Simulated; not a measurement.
Program: an electronic-structure code. Geometries: PBE0-D4/def2-TZVP. ΔE: electronic, gas phase. CCSD(T)/CBS is the MP2 limit (def2-TZVPP, def2-QZVPP) plus CCSD(T) − MP2 in def2-TZVPP, frozen cores. DFT in def2-TZVPP. For Ge outer-core shells are correlated without core-valence functions, which leaves a few kJ/mol of doubt a bond. Scalar relativity is left out up to krypton.

Consider the germylene loss: `B[N](C)[GeH3]` → `BNC` + `[GeH2]`.

`B[N](C)[GeH3]`:

Cartesian coordinates in Å:
```
B -0.046 -1.128 1.215
N 0.092 -0.226 0.168
C 1.248 -0.218 -0.713
Ge -1.201 1.060 -0.203
H -1.024 -1.084 1.907
H 0.819 -1.937 1.409
H 1.944 -1.004 -0.414
H 1.774 0.742 -0.672
H 0.957 -0.394 -1.755
H -0.535 2.445 -0.113
H -2.332 0.908 0.814
H -1.696 0.837 -1.644
```

`BNC`:

```xyz
9

B     1.042   -0.071    0.945
N     0.434    0.009   -0.295
C    -0.984    0.049   -0.566
H     0.354   -0.113    1.926
H     2.237   -0.095    1.002
H     1.010    0.045   -1.122
H    -1.526    0.007    0.378
H    -1.268    0.969   -1.086
H    -1.299   -0.799   -1.182
```

`[GeH2]`:

```xyz
3

Ge    0.614    0.029   -0.425
H     0.210    0.612    1.003
H    -0.825   -0.641   -0.579
```

CCSD(T)/CBS gives +1.75 eV.

Another level gave +1.63 eV. Which?
A. BLYP/def2-TZVPP
B. PBE-D4/def2-TZVPP
C. MP2/def2-TZVPP
D. r2SCANh-D4/def2-TZVPP

B. PBE-D4 1.63, BLYP 1.21, r2SCANh-D4 1.82, MP2/def2-TZVPP 2.01 eV.

What do rigid-rotor, harmonic-oscillator terms from PBE0-D4/def2-TZVP frequencies (298.15 K, 1 bar) make of the CCSD(T)/CBS value? (Best estimate.)

Computed: ΔZPE = -0.06 eV, ΔH = +1.74 eV, ΔS = 155 J/(mol·K), ΔG = +1.26 eV.

Largest T1 diagnostic among the species: 0.013.

In def2-TZVPP, CCSD(T) changes the Hartree–Fock value by +0.40 eV (the triples alone add +0.07 eV) and MP2 changes it by +0.59 eV. From PBE to PBE0 (25 % exact exchange), in def2-TZVPP and without D4, ΔE moves by +0.11 eV.

CCSD(T)/CBS has its own doubt, a few kJ/mol and more with outer-core shells, so smaller differences from it don't rank the levels.

Wall times of runs on species here (3 to 12 atoms): PBE0-D4/def2-TZVPP single point (3 runs), 0.55 to 4.4 s each on 2 to 4 threads; r2SCANh-D4/def2-TZVPP single point (3 runs), 1.1 to 7 s each on 2 to 4 threads; PBE0-D4/def2-TZVP relaxation (3 runs), 2.7 to 9.5 s each on 2 to 4 threads, plus one NVIDIA H100 GPU for one of the runs; PBE0-D4/def2-TZVP vibrational analysis (3 runs), 3 to 63 s each on 2 to 4 threads, plus one NVIDIA H100 GPU for one of the runs. They ran on AMD EPYC 7R13 or Arm Neoverse V2 (where recorded). Some hosts and some GPUs were shared, so the times are rough. The program was a development build.
